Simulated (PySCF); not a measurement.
Trends in electronic spectra. Method: TDDFT wB97X-D/def2-SVPD, vertical, gas phase, core orbitals frozen in the response (PySCF). Geometries: GFN2-xTB; one conformer of each isolated species. Triplets are in the Tamm–Dancoff approximation. Ions are computed without counter-ions or solvent.

Question: Rank by computed lowest singlet excitation energy, highest first.
A. `C[C@H]1[SiH2][Si@H]([SiH3])[SiH2]1`
B. `[SiH3][Si]1([SiH3])CC[SiH2]1`
C. `C=CCC[SiH2][SiH2]F`
D. `C/C=C(/C)C=O`
E. `Fc1occ2[n+]1COC2`
F. `C#CCCCO`

Answer: F (6.80 eV), C (6.41 eV), E (6.18 eV), B (5.73 eV), A (5.46 eV), D (3.65 eV).

```json
{"SMILES": "C#CCCCO", "S1 (eV)": "6.80", "LUMO (eV)": "2.18", "f (S1)": "0.000", "HOMO (eV)": "-9.60", "first f ≥ 0.01 (nm)": "160", "T1 (eV)": "5.66", "S1 mainly": "H-1→L+4 (36%)"}
{"SMILES": "C=CCC[SiH2][SiH2]F", "S1 (eV)": "6.41", "LUMO (eV)": "0.87", "f (S1)": "0.043", "HOMO (eV)": "-9.41", "first f ≥ 0.01 (nm)": "193", "T1 (eV)": "4.63", "S1 mainly": "H-1→L (61%)"}
{"SMILES": "Fc1occ2[n+]1COC2", "S1 (eV)": "6.18", "LUMO (eV)": "-4.38", "f (S1)": "0.100", "HOMO (eV)": "-14.83", "first f ≥ 0.01 (nm)": "201", "T1 (eV)": "4.44", "S1 mainly": "H→L (87%)"}
{"SMILES": "[SiH3][Si]1([SiH3])CC[SiH2]1", "S1 (eV)": "5.73", "LUMO (eV)": "0.94", "f (S1)": "0.065", "HOMO (eV)": "-9.10", "first f ≥ 0.01 (nm)": "216", "T1 (eV)": "5.06", "S1 mainly": "H→L (84%)"}
{"SMILES": "C[C@H]1[SiH2][Si@H]([SiH3])[SiH2]1", "S1 (eV)": "5.46", "LUMO (eV)": "0.75", "f (S1)": "0.007", "HOMO (eV)": "-9.27", "first f ≥ 0.01 (nm)": "220", "T1 (eV)": "4.95", "S1 mainly": "H-1→L (93%)"}
{"SMILES": "C/C=C(/C)C=O", "S1 (eV)": "3.65", "LUMO (eV)": "0.07", "f (S1)": "0.001", "HOMO (eV)": "-9.22", "first f ≥ 0.01 (nm)": "231", "T1 (eV)": "3.16", "S1 mainly": "H→L (76%)"}
```

H and L stand for HOMO and LUMO.

Mean S1 by what the SMILES shows (count): a double or triple bond but no aromatic ring 5.62 eV (3); single bonds only 5.60 eV (2).

Timing: 6 timed runs behind this (TDDFT wB97X-D/def2-SVPD; inputs of 14 to 18 atoms) needed 25 s to 2.6 min of wall time each (median 84 s), on one thread of various Arm Neoverse and Intel Xeon processors (where recorded). Some hosts were shared with other jobs, which can slow a run.
